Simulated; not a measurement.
Reactions of BGeH6N, SMILES `B[NH][GeH3]`.

Calculated with an electronic-structure code (gas phase, PBE0-D4/def2-TZVP geometries, no zero-point term in ΔE). CBS: MP2 limit from def2 TZ/QZ plus the TZ coupled-cluster correction, frozen cores. This one scheme is used for every species. Functionals use def2-TZVPP. No spin–orbit coupling; open shells (•) take unrestricted orbitals. For As, Ge outer-core shells are correlated without core-valence functions, which leaves a few kJ/mol of doubt a bond. Scalar relativity is left out up to krypton. One conformer a species, not always the lowest.

| reaction | CCSD(T)/CBS(def2) (kJ/mol) |
| --- | --- |
| `B[NH][GeH3]` + `N=CBO` → `OB/C=[N]/[GeH3]` + `BN` | 14 |
| `B[NH][GeH3]` + `CCN` → `CC[NH][GeH3]` + `BN` | -1 |
| `B[NH][GeH3]` + `NCS` → `NC[S][GeH3]` + `BN` | ? |
| `B[NH][GeH3]` + `[CH3]`• → `B[N][GeH3]`• + CH₄ | 8 |
| `B[NH][GeH3]` + `C[SiH3]` → `B[SiH2]C` + `[NH2][GeH3]` | ? |
| `B[NH][GeH3]` + `C#CS` → `BSC#C` + `[NH2][GeH3]` | 86 |
| `B[NH][GeH3]` + `[CH3][Al]([CH3])[NH2]` → `B[NH][Al]([CH3])[CH3]` + `[NH2][GeH3]` | 16 |
| `B[NH][GeH3]` + `N[SiH2][SiH3]` → `[SiH3][SiH2][NH][GeH3]` + `BN` | -11 |
| `B[NH][GeH3]` + `[SiH3]C[AsH2]` → `B[AsH]C[SiH3]` + `[NH2][GeH3]` | ? |
| `B[NH][GeH3]` + `C=N` → `C=[N][GeH3]` + `BN` | 2 |

(1) Fill in the missing values. (Best estimate.)

Largest T1 diagnostic: 0.022, for `B[N][GeH3]`•.

Answers

(1) Computed: `B[NH][GeH3]` + `NCS` → `NC[S][GeH3]` + `BN`: -55.8 kJ/mol; `B[NH][GeH3]` + `C[SiH3]` → `B[SiH2]C` + `[NH2][GeH3]`: +174.6 kJ/mol; `B[NH][GeH3]` + `[SiH3]C[AsH2]` → `B[AsH]C[SiH3]` + `[NH2][GeH3]`: +121.7 kJ/mol.

Wall-clock times of runs on species here (4 to 14 atoms): PBE0-D4/def2-TZVPP single point (24 runs), 0.25 to 7.5 s each on 2 to 4 threads; PBE0-D4/def2-TZVP vibrational analysis (20 runs), 1.7 s to 3.5 min each on 2 to 4 threads, plus one NVIDIA H100 GPU for one of the runs. They ran on various AMD EPYC, Arm Neoverse and Intel Xeon processors (where recorded). Some hosts and some GPUs were shared, and the program was a development build.
